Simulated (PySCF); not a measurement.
**Gas-phase XPS of Cu(CNMe)(N(SiH3)2), computed**

Compound: Cu(CNMe)(N(SiH3)2), C2H9CuN2Si2 (singlet state).
Bonds: Cu1–C2, Cu1–N8, C2–N3, N3–C4, N8–Si9, N8–Si10. Hydrogens: H5, H6, H7 on C4; H11, H12, H13 on Si9; H14, H15, H16 on Si10.

The calculation used delta-SCF UKS SCAN, pcX-2 on the ionised atom (unc-x2c-TZVPall on a metal), pcseg-1 elsewhere, spin-free X2C in PySCF 2.14.0. Vertical ΔSCF values, vacuum level as zero.

Task: Give the core binding energies atom by atom.

Result: 
```json
{"atom(s)": "Si9/Si10", "bonded to": "N and 3 H", "level": "Si 2p3/2", "binding energy (eV)": "105.86", "2p1/2 (eV)": "106.48", "count": "2"}
{"atom(s)": "C4", "bonded to": "N and 3 H", "level": "C 1s", "binding energy (eV)": "293.83", "2p1/2 (eV)": "–", "count": "1"}
{"atom(s)": "N8", "bonded to": "Cu and 2 Si", "level": "N 1s", "binding energy (eV)": "402.18", "2p1/2 (eV)": "–", "count": "1"}
{"atom(s)": "Cu1", "bonded to": "N and C", "level": "Cu 2p3/2", "binding energy (eV)": "938.28", "2p1/2 (eV)": "958.94", "count": "1"}
{"atom(s)": "Si9/Si10", "bonded to": "N and 3 H", "level": "Si 1s", "binding energy (eV)": "1845.76", "2p1/2 (eV)": "–", "count": "2"}
```

Task: Which photon energy gives electrons from Cu 2p3/2 of Cu1 a kinetic energy of 20 eV, and what is their de Broglie wavelength?

Result: hν = 938.28 + 20 = 958.28 eV, recoil neglected; λ = 12.264 Å/√(E/eV) = 2.74 Å.

Task: Which effective nuclear charge Zeff reproduces each element's mean 1s value in the hydrogen-like formula E = 13.606 eV × Zeff²?

Result: C (Z = 6): mean 293.8 eV, Zeff = 4.65, Z − Zeff = 1.35; N (Z = 7): mean 402.2 eV, Zeff = 5.44, Z − Zeff = 1.56; Si (Z = 14): mean 1845.8 eV, Zeff = 11.65, Z − Zeff = 2.35. Means run over the listed sites, weighted by atom count.

The first atom of each set that the bonding makes equivalent was ionised and stands for the set. The list is incomplete; no value stands for C 1s of C2 or N 1s of N3 (hole states with ⟨S²⟩ of 1 or more are left out). For 2p shells one spin-free hole was relaxed; a mean-field spin–orbit operator and the ground-state splitting of the three 2p orbitals were then diagonalised within the shell. The shell's mean is (2 × 2p3/2 + 2p1/2)/3, and the degeneracies 2j + 1 give areas of 2:1. 2p1/2 minus 2p3/2 (ligand field included): Cu 20.65 eV, Si 0.62 eV. Satellites of the metal's 2p lines aren't described. Isolated species at its PBE0-D3(BJ)/def2-SVP geometry, gas phase. Metal 2p energies of this one-determinant scheme are less reliable than its 1s energies.

Timing: the PySCF run behind this (16 atoms in its input) took 3.8 min (wall time) on one thread of AMD EPYC, with a peak memory of 0.88 GiB. The host was shared with other jobs.
